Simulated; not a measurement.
Basis sets compared for trans-Fe(SiCl3)2(CO)4 (FeSi₂C₄Cl₆O₄). Total charge 0; singlet. Geometry PBE-D4/def2-SVP. The program on 2 threads of AMD EPYC 7R13 on a shared host and a share (18 GiB) of an NVIDIA H100 80GB HBM3; times are rough, and most runs start from earlier orbitals.

Cartesian coordinates in Å:
```
C -1.187 -0.438 -1.281
C 1.195 0.442 1.279
C 0.419 1.506 -0.902
C -0.412 -1.500 0.911
Cl 2.329 -0.280 -2.868
Cl 3.273 -1.734 -0.019
Cl 0.817 -3.058 -1.829
Cl -3.291 1.693 0.016
Cl -2.319 0.285 2.878
Cl -0.848 3.071 1.806
Fe 0.002 0.002 0.001
O -1.945 -0.716 -2.103
O 1.959 0.723 2.094
O 0.685 2.468 -1.475
O -0.670 -2.459 1.494
Si 1.600 -1.237 -1.163
Si -1.607 1.233 1.160
```

Single mean-field runs in def2-TZVP are fitted with def2-universal-jkfit. Another isomer (singlet) lies 0.14 eV lower at PBE-D4/def2-SVP; other spin states weren't run for this one.

Binding counts from free atoms (C triplet, Cl doublet, Fe quintet, O triplet, Si triplet) in the same basis, without a counterpoise term.

```json
{"level": "PBE-D4/def2-SVP", "functions": "287", "energy (Eh)": "-5054.0621", "HOMO (eV)": "-6.93", "LUMO (eV)": "-3.16", "binding per atom (eV)": "5.03", "wall time": "2.7 s"}
{"level": "PBE0-D4/def2-SVP", "functions": "287", "energy (Eh)": "-5054.2503", "HOMO (eV)": "-8.05", "LUMO (eV)": "-2.33", "binding per atom (eV)": "4.66", "wall time": "2.3 s"}
```

Question: Estimate the rows for PBE-D4/def2-TZVP (with forces), PBE0-D4/def2-TZVP.

Answer: 
```tsv
level	functions	energy (Eh)	HOMO (eV)	LUMO (eV)	binding per atom (eV)	wall time
PBE-D4/def2-TZVP (with forces)	589	-5055.9351	-7.11	-3.26	4.96	3.8 s
PBE0-D4/def2-TZVP	589	-5056.1104	-8.14	-2.32	4.64	4.1 s
```
